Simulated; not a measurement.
`CN[SiH2]BN` and `BN[SiH2]NC` differ in one atom or group.

PBE0-D4/def2-TZVP geometries, multiplicity 1. Each molecule was computed in one conformer, which needn't be the lowest.

```csv
property,`CN[SiH2]BN`
size of the dipole moment (ωB97M-V/def2-TZVPP) / D,2.48
LUMO energy (PBE/def2-TZVPP) / eV,-1.40
HOMO energy (B3LYP/def2-TZVPP) / eV,-6.40
HOMO–LUMO gap (PBE0/def2-TZVPP) / eV,6.13
HOMO energy (PBE/def2-TZVPP) / eV,-5.27
LUMO energy (B3LYP/def2-TZVPP) / eV,-0.67
```

Task: What does the change do to each property? (Estimate.)

Result: the program gave:
```csv
property,`BN[SiH2]NC`,shift
size of the dipole moment (ωB97M-V/def2-TZVPP) / D,2.46,-0.02
LUMO energy (PBE/def2-TZVPP) / eV,-0.98,0.42
HOMO energy (B3LYP/def2-TZVPP) / eV,-6.77,-0.37
HOMO–LUMO gap (PBE0/def2-TZVPP) / eV,6.98,0.85
HOMO energy (PBE/def2-TZVPP) / eV,-5.66,-0.39
LUMO energy (B3LYP/def2-TZVPP) / eV,-0.25,0.42
```

With PBE0 the HOMO falls by 0.39 eV and the LUMO rises by 0.46 eV, so the gap widens by about 0.85 eV. PBE moves the HOMO by -0.39 eV and ωB97M-V by -0.42 eV. Dipoles are sizes alone; their direction can turn.

Positive LUMOs are unbound, so they and the gaps depend on the basis.

B3LYP here is the variant with VWN-RPA as its local correlation; programs differ in this.

Wall-clock times of runs on species here (14 atoms): PBE0-D4/def2-TZVPP single point (2 runs), 2.4 to 3.5 s each; B97M-V/def2-TZVPP single point, 5.5 s; PBE0-D4/def2-TZVP relaxation (2 runs), 24 to 66 s each; PBE0-D4/def2-TZVP vibrational analysis, 2.5 min. They ran on 4 threads of Arm Neoverse V2 or Intel Xeon Platinum 8488C. The hosts were shared, and the program was a development build.
